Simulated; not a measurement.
Ag₁₃C₄O₄⁻ (started as a model of: Ag13(CO)4), relaxed as a singlet with RKS PBE-D4/def2-SVP, starting from a model built from a lattice or polyhedron. Force threshold 0.03 eV/Å.

In the def2 sets Ag takes a core potential; there is no spin–orbit coupling. Single mean-field runs in def2-SVP are fitted with def2-universal-jkfit. The restricted singlet is unstable towards broken spin symmetry in Hartree–Fock (as tested in another run); at PBE-D4/def2-SVP this wasn't settled.

Start:

| atom | x (Å) | y (Å) | z (Å) |
| --- | --- | --- | --- |
| Ag1 | 0.008 | -0.009 | 0.011 |
| Ag2 | 1.960 | 1.827 | 0.665 |
| Ag3 | 2.605 | -0.694 | -0.662 |
| Ag4 | -2.603 | 0.677 | 0.668 |
| Ag5 | -1.986 | -1.840 | -0.651 |
| Ag6 | -1.138 | -1.390 | 2.118 |
| Ag7 | 1.676 | -0.680 | 2.102 |
| Ag8 | -1.684 | 0.655 | -2.091 |
| Ag9 | 1.105 | 1.400 | -2.135 |
| Ag10 | 0.343 | -1.410 | -2.370 |
| Ag11 | 0.709 | -2.666 | 0.222 |
| Ag12 | -0.647 | 2.680 | -0.226 |
| Ag13 | -0.356 | 1.410 | 2.353 |
| C14 | 3.323 | 3.121 | 1.092 |
| O15 | 4.139 | 3.874 | 1.362 |
| C16 | 4.395 | -1.144 | -1.121 |
| O17 | 5.486 | -1.441 | -1.393 |
| C18 | -4.405 | 1.149 | 1.143 |
| O19 | -5.459 | 1.431 | 1.386 |
| C20 | -3.327 | -3.093 | -1.114 |
| O21 | -4.142 | -3.857 | -1.359 |

(1) Estimate the energy that the relaxation releases and the steps that it takes.

(2) Does the start keep its bonding and symmetry?

(3) Predict the relaxed structure.

## Answers

(1) 14.8 kcal/mol, in 14 steps; 69 s on 2 threads of AMD EPYC 7R13 on a shared host and a share (18 GiB) of an NVIDIA H100 80GB HBM3. No frequencies were taken in this run, so the end may be a saddle point.

(2) By distances, no bond broke or formed. The bond that changes most is Ag8–Ag9, from 2.89 to 3.18 Å (atoms count from 1). Point group C2v at the start, D2h at the end, both within 0.05 Å.

(3) 
```
atom    x (Å)    y (Å)    z (Å)
 Ag1  -0.0004   0.0007  -0.0010
 Ag2   1.9080   1.8787   0.6753
 Ag3   2.5676  -0.7423  -0.6937
 Ag4  -2.5692   0.7435   0.6927
 Ag5  -1.9091  -1.8784  -0.6759
 Ag6  -1.2812  -1.3835   2.0332
 Ag7   1.8001  -0.6022   2.0209
 Ag8  -1.8021   0.6023  -2.0223
 Ag9   1.2814   1.3850  -2.0340
Ag10   0.3478  -1.4098  -2.4347
Ag11   0.6945  -2.7343   0.2682
Ag12  -0.6953   2.7352  -0.2696
Ag13  -0.3489   1.4109   2.4334
 C14   3.0789   3.4143   1.2815
 O15   3.7987   4.2605   1.6082
 C16   4.3239  -1.5388  -1.3085
 O17   5.3569  -1.9444  -1.6391
 C18  -4.3251   1.5421   1.3061
 O19  -5.3579   1.9499   1.6346
 C20  -3.0764  -3.4188  -1.2772
 O21  -3.7922  -4.2705  -1.5980
```
Bond lengths (bridged metal pairs left out): 42 × Ag–Ag 2.76 to 3.18 Å; 4 × C–O 1.16 Å; 4 × Ag–C 2.02 Å.
